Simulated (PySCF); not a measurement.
# Spin states and ions at one geometry of Ra(NH2)2

PySCF 2.14.0, RKS B3LYP, Ra CRENBL with ECP78, N def2-SVP, H def2-SVP; non-relativistic Hamiltonian with scalar-relativistic core potentials where named; density fitting; no spin-orbit coupling; singlets restricted, open shells unrestricted. The geometry is relaxed for charge 0, singlet, vacuum:

```xyz
7

Ra   -1.3471    0.1547    0.0099
N     0.1673   -0.1303    1.9994
H     1.1853   -0.2557    1.9702
H    -0.0396   -0.1404    3.0042
N     0.1586    0.0772   -2.0030
H     1.1798   -0.0170   -1.9728
H    -0.0436    0.1105   -3.0079
```

Energies count from the relaxed state; an electron taken off or put on is at rest in vacuum. Charges and spins are Mulliken's.

Q: Order these states by energy, lowest first.
A. charge +1, doublet, vacuum
B. charge 0, triplet, vacuum
C. charge 0, singlet, vacuum
D. charge -1, doublet, vacuum

A: D (-0.38 eV), C (0.00 eV), B (2.31 eV), A (6.39 eV).

Q: How do charge and spin on the first atom follow?

A: 
| state | spin squared | charge on Ra1 (e) | spin on Ra1 (e) | dipole about the centre of mass (D) |
| --- | --- | --- | --- | --- |
| charge 0, singlet, vacuum | 0.00 | 0.93 | 0.00 | 5.94 |
| charge 0, triplet, vacuum | 2.02 | 0.45 | 0.96 | 2.06 |
| charge +1, doublet, vacuum | 0.77 | 1.36 | -0.04 | 1.17 |
| charge -1, doublet, vacuum | 0.75 | 0.03 | 0.98 | 1.48 |

With an electron taken off (doublet) the charges change, summed by element, by Ra +0.43 e, N +0.28 e, H +0.29 e. The vertical ionisation energy is 6.39 eV, against −ε(HOMO) = 4.46 eV of the relaxed state. The level lies 1.9 eV too high, as is usual for semilocal functionals and global hybrids, which keep a self-interaction error.

With an electron put on (doublet) the charges change, summed by element, by Ra -0.90 e, N +0.03 e, H -0.13 e. The vertical electron affinity is 0.38 eV, against −ε(LUMO) = 1.56 eV of the relaxed state. The basis has no diffuse functions, which an added electron needs. The added electron's level lies above zero.

Open shells may have lower solutions than those found.

Run times: 5 timed runs behind this (inputs of 7 atoms) needed 1.6 to 94 s of wall time each (median 2.9 s), on 2 threads of Arm Neoverse V1. The hosts were shared, so the times are rough.
